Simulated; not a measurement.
`[AlH2][SiH2][SiH2]Cl` + `BCO` → `BCO[SiH2][AlH2]` + `[SiH3]Cl`  (cleavage of the Si–Si bond)

Program: an electronic-structure code. Geometries: PBE0-D4/def2-TZVP. ΔE: electronic, gas phase. CBS: MP2 limit from def2 TZ/QZ plus the TZ coupled-cluster correction, frozen cores. This one scheme is used for every species. Functionals use def2-TZVPP. B3LYP here is the variant with VWN-RPA as its local correlation; programs differ in this. One conformer a species, not always the lowest. Close contacts that the SMILES don't draw, and that count in the energies: Cl···Al 2.53 Å in `[AlH2][SiH2][SiH2]Cl`; O···B 1.68 Å in `BCO`.

```tsv
level	ΔE (kJ/mol)	difference from CCSD(T)/CBS
PBE-D4	-1.8	33.2
r2SCAN-D4	-22.3	12.7
PBE0-D4	-13.3	21.7
B3LYP-D4	-45.9	-10.9
ωB97X-V	-37.1	-2.1
ωB97M-V	-31.3	3.7
B2PLYP	-47.3	-12.3
PBE	-5.4	29.6
r2SCAN	-22.7	12.3
PBE0	-16.2	18.8
B3LYP	-52.2	-17.2
HF/def2-TZVPP	-108.4	-73.4
MP2/def2-TZVPP	-33.0	2.0
SCS-MP2/def2-TZVPP	-47.8	-12.8
CCSD/def2-TZVPP	-44.9	-9.9
CCSD(T)/def2-TZVPP	-32.9	2.1
HF/def2-QZVPP	-111.5	-76.5
MP2/def2-QZVPP	-35.3	-0.3
SCS-MP2/def2-QZVPP	-50.1	-15.1
HF/CBS(def2)	-111.9	-76.9
MP2/CBS(def2)	-35.1	-0.1
CCSD/CBS(def2)	-47.0	-12.0
CCSD(T)/CBS	-35.0	0
```

Largest T1 diagnostic among the species: 0.012.

The D4 term adds +6.4 kJ/mol with B3LYP and +2.9 kJ/mol with PBE0; it sums over pairs of atoms, weighted by their polarisabilities, and B3LYP, whose exchange is more repulsive, gets the larger term. From PBE to PBE0 (25 % exact exchange), in def2-TZVPP and without D4, ΔE moves by −10.8 kJ/mol.

CCSD(T)/CBS has its own doubt, a few kJ/mol and more with outer-core shells, so smaller differences from it don't rank the levels.

Wall times of runs on species here (5 to 13 atoms): PBE-D4/def2-TZVPP single point (4 runs), 1.1 to 4.1 s each on 2 to 4 threads; B97M-V/def2-TZVPP single point (3 runs), 3.9 to 15 s each on 2 threads; CCSD(T)/def2-QZVPP single point, 24 s on 2 threads; CCSD(T)/def2-TZVPP single point (4 runs), 2.6 s to 6.7 min each on 2 to 4 threads. They ran on Arm Neoverse V1 or Arm Neoverse V2 (where recorded). Some hosts were shared, and the program was a development build.
